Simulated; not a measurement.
Mo(CH)(OtBu)3 (C13H28MoO3). Total charge 0; triplet. Geometry PBE-D4/def2-SVP, that of the neutral singlet; atoms count from 1.

```
atom   x (Å)   y (Å)   z (Å)
 Mo1   0.163   0.156   0.188
  C2  -0.846  -0.824  -0.846
  H3  -1.484  -1.443  -1.500
  O4   0.454  -0.834   1.763
  C5   0.076  -2.113   2.318
  C6   0.590  -3.224   1.393
  C7   0.751  -2.182   3.694
  C8  -1.451  -2.162   2.445
  H9   0.341  -4.226   1.798
 H10   0.130  -3.124   0.389
 H11   1.691  -3.154   1.282
 H12   1.851  -2.101   3.588
 H13   0.516  -3.138   4.203
 H14   0.404  -1.347   4.335
 H15  -1.918  -2.055   1.446
 H16  -1.810  -1.333   3.089
 H17  -1.783  -3.121   2.891
 O18  -0.783   1.749   0.520
 C19  -2.027   2.368   0.126
 C20  -3.190   1.452   0.524
 C21  -2.085   3.699   0.888
 C22  -1.997   2.599  -1.390
 H23  -4.164   1.906   0.250
 H24  -3.097   0.475   0.009
 H25  -3.182   1.272   1.618
 H26  -2.062   3.518   1.981
 H27  -3.012   4.255   0.643
 H28  -1.214   4.332   0.624
 H29  -1.908   1.629  -1.920
 H30  -1.127   3.228  -1.666
 H31  -2.920   3.107  -1.735
 O32   1.761   0.470  -0.755
 C33   2.343   0.125  -2.031
 C34   2.471  -1.401  -2.117
 C35   1.444   0.669  -3.148
 C36   3.721   0.799  -2.052
 H37   2.939  -1.708  -3.074
 H38   3.094  -1.783  -1.283
 H39   1.468  -1.869  -2.047
 H40   0.438   0.207  -3.083
 H41   1.872   0.447  -4.147
 H42   1.331   1.767  -3.051
 H43   4.344   0.429  -1.213
 H44   3.614   1.897  -1.945
 H45   4.251   0.588  -3.003
```

In the def2 sets Mo takes a core potential; there is no spin–orbit coupling. Single mean-field runs in def2-TZVP are fitted with def2-universal-jkfit. At PBE0-D4/def2-TZVP a singlet of charge 0 lies 3.35 eV below the triplet at the same geometry.

Q: Estimate the Mulliken populations of the heavy atoms from the PBE0/def2-TZVP orbitals of the program.

A: 
```tsv
atom	charge (e)	spin (α − β)	d electrons
Mo1	1.56	0.95	3.84
C2	-0.63	0.94	–
O4	-0.60	0.03	–
C5	0.25	0.00	–
C6	-0.39	0.01	–
C7	-0.35	0.00	–
C8	-0.40	0.01	–
O18	-0.60	0.03	–
C19	0.24	0.00	–
C20	-0.39	0.01	–
C21	-0.35	0.00	–
C22	-0.39	0.00	–
O32	-0.61	0.04	–
C33	0.22	0.02	–
C34	-0.38	0.01	–
C35	-0.38	0.00	–
C36	-0.35	0.00	–
```
Mulliken values depend strongly on the basis.

Q: Where does the spin sit?

A: Summed by element: Mo 0.95, C 0.99, H -0.03, O 0.10, of 2 unpaired in all. Largest on single atoms: Mo1 0.95, C2 0.94, O32 0.04.

Q: And the Mayer bond orders between heavy atoms (over 0.3)?

A: Mo1–C2 1.73 (1.75 Å); Mo1–O4 0.91 (1.88 Å); Mo1–O18 0.92 (1.88 Å); Mo1–O32 0.94 (1.88 Å); O4–C5 0.89 (1.44 Å); C5–C6 0.98 (1.53 Å); C5–C7 0.97 (1.53 Å); C5–C8 0.98 (1.53 Å); O18–C19 0.88 (1.44 Å); C19–C20 0.98 (1.53 Å); C19–C21 0.97 (1.53 Å); C19–C22 0.98 (1.53 Å); O32–C33 0.86 (1.44 Å); C33–C34 0.99 (1.53 Å); C33–C35 0.99 (1.53 Å); C33–C36 0.97 (1.53 Å).
